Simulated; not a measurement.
Gas-phase electronic energies from the program, PBE0-D4/def2-TZVP geometries. CCSD(T)/CBS adds triple-zeta CCSD(T) − MP2 to the extrapolated MP2 energy (def2 sets, frozen cores). This one scheme is used for every species. Functionals use def2-TZVPP. Triplets are unrestricted, without spin–orbit coupling. One conformer a species, not always the lowest.

Reaction (formal loss of a carbene): `BSC(O)OC` → `[CH2]` (triplet) + `BSC(O)O`

`BSC(O)OC`:

Cartesian coordinates in Å:
```
B 1.872 0.939 1.092
S 0.747 1.396 -0.171
C -0.792 0.402 0.236
O -1.825 1.225 0.588
O -1.170 -0.355 -0.852
C -0.323 -1.446 -1.135
H 1.562 0.133 1.917
H 2.944 1.460 1.078
H -0.529 -0.210 1.106
H -2.146 1.666 -0.207
H -0.788 -2.000 -1.949
H -0.224 -2.101 -0.261
H 0.672 -1.110 -1.444
```

`[CH2]` (triplet):

```xyz
3

C     0.185   -0.130   -0.159
H    -0.465    0.518   -0.726
H     0.281   -0.388    0.885
```

`BSC(O)O`:

Z-matrix (Å, degrees):
```
C
S 1 1.873
O 1 1.364 2 112.1
O 1 1.388 2 109.4 3 120.3
H 1 1.094 2 105.6 3 -117.1
B 2 1.753 1 103.2 3 120.6
H 3 0.965 1 108.2 2 76.0
H 4 0.962 1 109.2 2 47.1
H 6 1.195 2 120.4 1 -0.0
H 6 1.191 2 117.0 1 179.6
```

(1) Is it downhill or uphill in electronic energy at CCSD(T)/CBS, and by how much? (Best estimate.)

(2) What do these levels give: r2SCAN-D4, PBE, MP2/def2-TZVPP, CCSD/def2-TZVPP, MP2/CBS(def2), CCSD/CBS(def2)? (Estimate.)

Largest T1 diagnostic among the species: 0.014.

## Answers

(1) The calculation gave: Uphill: ΔE = +94.4 kcal/mol.

(2) Computed: r2SCAN-D4 89.5, PBE 94.4, MP2/def2-TZVPP 94.5, CCSD/def2-TZVPP 89.4, MP2/CBS(def2) 96.7, CCSD/CBS(def2) 91.6 kcal/mol.

In def2-TZVPP, CCSD(T) changes the Hartree–Fock value by +31.7 kcal/mol (the triples alone add +2.8 kcal/mol) and MP2 changes it by +34.0 kcal/mol. The D4 term adds +2.8 kcal/mol with B3LYP and +1.6 kcal/mol with PBE0; it sums over pairs of atoms, weighted by their polarisabilities, and B3LYP, whose exchange is more repulsive, gets the larger term.

B3LYP here is the variant with VWN-RPA as its local correlation; programs differ in this.

Wall times of runs on species here (3 to 13 atoms): PBE0-D4/def2-TZVP vibrational analysis, 1.9 s on 2 threads; PBE0-D4/def2-TZVPP single point (3 runs), 0.5 to 4 s each on 2 to 4 threads, plus one NVIDIA H100 GPU for one of the runs; CCSD(T)/def2-TZVPP single point (3 runs), 1 s to 2 min each on 2 to 4 threads, plus one NVIDIA H100 GPU for one of the runs; PBE0-D4/def2-TZVP relaxation (3 runs), 2.4 to 33 s each on 2 to 4 threads, plus one NVIDIA H100 GPU for one of the runs. They ran on AMD EPYC 7R13 or Arm Neoverse V1. The hosts and some GPUs were shared with other jobs. The program was a development build.
